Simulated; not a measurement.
An input meant for GeAu₂⁻ (charge -1, doublet).

```yaml
crystal:
  periodic: [false, false, false]
  atoms:
    - {symbol: Au, position_ang: [-1.463162, 0.765064, -0.372823]}
    - {symbol: Au, position_ang: [0.622327, -1.039341, 1.182216]}
    - {symbol: Ge, position_ang: [-1.163162, 0.765064, -0.372823]}
basis:
  gaussian: {orbitals: def2-TZVP}
total_charge: -1
magnetization: {spin_polarized: true, initial_magnetization: 1}
hamiltonian: {xc: {name: r2SCAN50}, dispersion: d3bj}
scf: {omitted_lower_state_checks: [starts]}
```

```sh
$ dft run in.yaml --threads 4 --pin off --events-out ev --progress --plain --max-ram 3916MiB
```

It prints (some lines left out):

```
Warning: the engine holds no damping parameters fitted to this dispersion correction and functional, so the run takes those fitted to r2scan50 beside the three-body term, which d3bj leaves out (hamiltonian.dispersion, under Limitations)
Functional definition: r2SCAN50
1089 factors; integrals over basis functions are off by at most 3.2e-4 eV
mean field evaluation 1: about -50218.4758 eV, gradient 2.2e2 eV
mean field evaluation 2: about -48908.2504 eV, gradient 4.1e2 eV
mean field evaluation 4: about -50316.3753 eV, gradient 3.0e1 eV
mean field evaluation 8: about -50319.6743 eV, gradient 8.8e-1 eV
mean field evaluation 16: about -50322.0742 eV, gradient 5.7e-2 eV
mean field evaluation 32: about -50322.0744 eV, gradient 3.4e-4 eV
a density is far from that of the atoms, so the factors are made again for it
1238 factors; integrals over basis functions are off by at most 1.6e-4 eV
mean field -50322.07542462 eV, -1849.3021623268 hartree, gradient 2.7e-5 eV, S^2 0.789626; 0 other end points of the search recorded, 0 dependent functions left out
reference -50322.07543394 eV, -1849.3021626695 hartree; 36, 35 occupied and 92, 93 virtual orbitals, 1238 factors
Total energy: -50322.12652738 eV, -1849.3040403189 hartree
Checks for a lower state left out: starts
```

In this input one atom was put on top of another. The calculation finished and met its thresholds. The result belongs to that input, not to the species as meant.

In the def2 sets Au takes a core potential; there is no spin–orbit coupling. The highest occupied level of an anion often lies above zero with these methods, and sets without diffuse functions describe the outer electron poorly.

The calculation behind this (3 atoms in its input) took 18 s of wall time on 4 threads of AMD EPYC 7B13. The host was shared with other jobs. The program was a development build.
